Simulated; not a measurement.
Reactions of `O[SiH](O)C[SiH2]F`.

Computed with an electronic-structure code on PBE0-D4/def2-TZVP structures; ΔE is electronic, products minus reactants. CCSD(T)/CBS is the MP2 limit (def2-TZVPP, def2-QZVPP) plus CCSD(T) − MP2 in def2-TZVPP, frozen cores. This one scheme is used for every species, atoms too. Functionals use def2-TZVPP. B3LYP here is the variant with VWN-RPA as its local correlation; programs differ in this. No spin–orbit coupling; open shells (•) take unrestricted orbitals. Spin–orbit coupling would lower the free atoms: a little for C, F, O, Si. Elements past krypton have def2 core potentials. For Sn outer-core shells are correlated without core-valence functions, so the limit isn't a true one: a few kJ/mol of doubt a bond, and 10 to 20 or more in all where bonds break to atoms. One conformer a species, not always the lowest.

```
                                                                   reaction  CCSD(T)/CBS(def2) (kJ/mol)
`O[SiH](O)C[SiH2]F` + `O[Si](O)(F)F` → `O[SiH](O)O[Si](O)(F)F` + `C[SiH2]F`                        -123
                        `O[SiH](O)C[SiH2]F` → C• + F• + 7 H• + 2 O• + 2 Si•                        4984
                   `O[SiH](O)C[SiH2]F` + CH₃SH → `CS[SiH](O)O` + `C[SiH2]F`                           ?
    `O[SiH](O)C[SiH2]F` + `O[SiH](O)F` → `O[SiH](F)O[SiH2]F` + `C[SiH](O)O`                        -107
                               `O[SiH](O)C[SiH2]F` → `OC[SiH2]F` + `O[SiH]`                         442
                                `O[SiH](O)C[SiH2]F` → `C[SiH2]F` + `O[Si]O`                           ?
    `O[SiH](O)C[SiH2]F` + `N[SiH](F)F` → `O[SiH](O)N[SiH](F)F` + `C[SiH2]F`                         -59
          `O[SiH](O)C[SiH2]F` + `[SiH3]S` → `O[SiH](O)S[SiH3]` + `C[SiH2]F`                           ?
      `O[SiH](O)C[SiH2]F` + `CN[SiH3]` → `CN([SiH3])[SiH2]F` + `C[SiH](O)O`                         -61
   `O[SiH](O)C[SiH2]F` + `[F][SnH3]` → `F[SiH2][CH2][SnH2][F]` + `O[SiH2]O`                          17
```

(1) Fill in the missing values. (Best estimate.)

Largest T1 diagnostic: 0.016, for `O[SiH]`.

## Answers

(1) Computed: `O[SiH](O)C[SiH2]F` + CH₃SH → `CS[SiH](O)O` + `C[SiH2]F`: -46.0 kJ/mol; `O[SiH](O)C[SiH2]F` → `C[SiH2]F` + `O[Si]O`: +153.8 kJ/mol; `O[SiH](O)C[SiH2]F` + `[SiH3]S` → `O[SiH](O)S[SiH3]` + `C[SiH2]F`: -53.1 kJ/mol.

Wall times of runs on species here (4 to 13 atoms): PBE0-D4/def2-TZVPP single point (21 runs), 0.3 to 16 s each on 2 to 4 threads, plus one NVIDIA H100 GPU for 3 of the runs; CCSD(T)/def2-TZVPP single point (21 runs), 1 s to 3.3 min each on 2 to 4 threads, plus one NVIDIA H100 GPU for 7 of the runs; MP2/def2-QZVPP single point (16 runs), 3.6 to 35 s each on 2 to 4 threads, plus one NVIDIA H100 GPU for 4 of the runs; PBE0-D4/def2-TZVP vibrational analysis (15 runs), 6 s to 2.9 min each on 2 to 4 threads. They ran on various AMD EPYC, Arm Neoverse and Intel Xeon processors (where recorded). Some hosts and some GPUs were shared, so the times are rough. The program was a development build.
